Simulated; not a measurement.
Basis sets compared for cis-Cu(MeOH)2(tfac)2 (C₁₂H₁₆CuF₆O₆). The state is a doublet with charge 0. Geometry r2SCAN-D4/def2-SVP. The program on 2 threads of AMD EPYC 7R13 on a shared host and a share (18 GiB) of an NVIDIA H100 80GB HBM3; times are rough, and most runs start from earlier orbitals.

```xyz
41

C     0.063    3.883    0.705
C    -1.005    2.055   -2.461
C    -0.915   -1.366    1.696
C    -0.660   -2.622    2.484
C    -2.236   -1.091    1.243
C    -2.558    0.048    0.516
C    -4.015    0.292    0.110
C     2.818   -0.267   -0.002
C     4.177   -0.152    0.634
C     2.426   -1.489   -0.586
C     1.196   -1.667   -1.244
C     0.790   -3.099   -1.630
Cu    0.115    0.798    0.119
F    -4.454    1.448    0.626
F    -4.844   -0.680    0.512
F    -4.106    0.381   -1.227
F    -0.175   -3.523   -0.782
F     1.797   -3.985   -1.561
F     0.287   -3.146   -2.866
O     0.591    2.667    1.211
O     0.211    1.850   -1.741
O     0.089   -0.638    1.466
O    -1.794    0.978    0.111
O     2.093    0.780    0.057
O     0.333   -0.800   -1.522
H     1.537    2.602    0.996
H     0.421    4.750    1.288
H    -1.030    3.824    0.804
H     0.315    4.027   -0.359
H     0.623    1.034   -2.089
H    -0.783    2.378   -3.492
H    -1.565    2.847   -1.948
H    -1.625    1.146   -2.474
H     0.123   -2.438    3.233
H    -0.278   -3.382    1.782
H    -1.568   -3.013    2.962
H    -3.033   -1.790    1.495
H     4.050   -0.003    1.719
H     4.686    0.744    0.246
H     4.805   -1.036    0.462
H     3.097   -2.343   -0.497
```

Single mean-field runs in def2-SVP, def2-TZVP are fitted with def2-universal-jkfit. Another isomer (doublet) lies 0.16 eV lower at PBE0-D4/def2-TZVP; other spin states weren't run for this one.

Binding counts from free atoms (C triplet, Cu doublet, F doublet, O triplet, H doublet) in the same basis, without a counterpoise term.

| level | functions | energy (Eh) | HOMO (eV) | LUMO (eV) | binding per atom (eV) | wall time |
| --- | --- | --- | --- | --- | --- | --- |
| PBE-D4/def2-SVP | 447 | -3154.7361 | -4.86 | -4.20 | 4.67 | 7.5 s |
| PBE0-D4/def2-SVP | 447 | -3154.7640 | -6.69 | -2.84 | 4.51 | 9.5 s |

(1) Estimate the rows for PBE-D4/def2-TZVP (with forces), PBE0-D4/def2-TZVP.

## Answers

(1) 
```csv
level,functions,energy (Eh),HOMO (eV),LUMO (eV),binding per atom (eV),wall time
PBE-D4/def2-TZVP (with forces),885,-3156.7260,-5.05,-4.33,4.56,17 s
PBE0-D4/def2-TZVP,885,-3156.7385,-6.81,-2.78,4.41,25 s
```
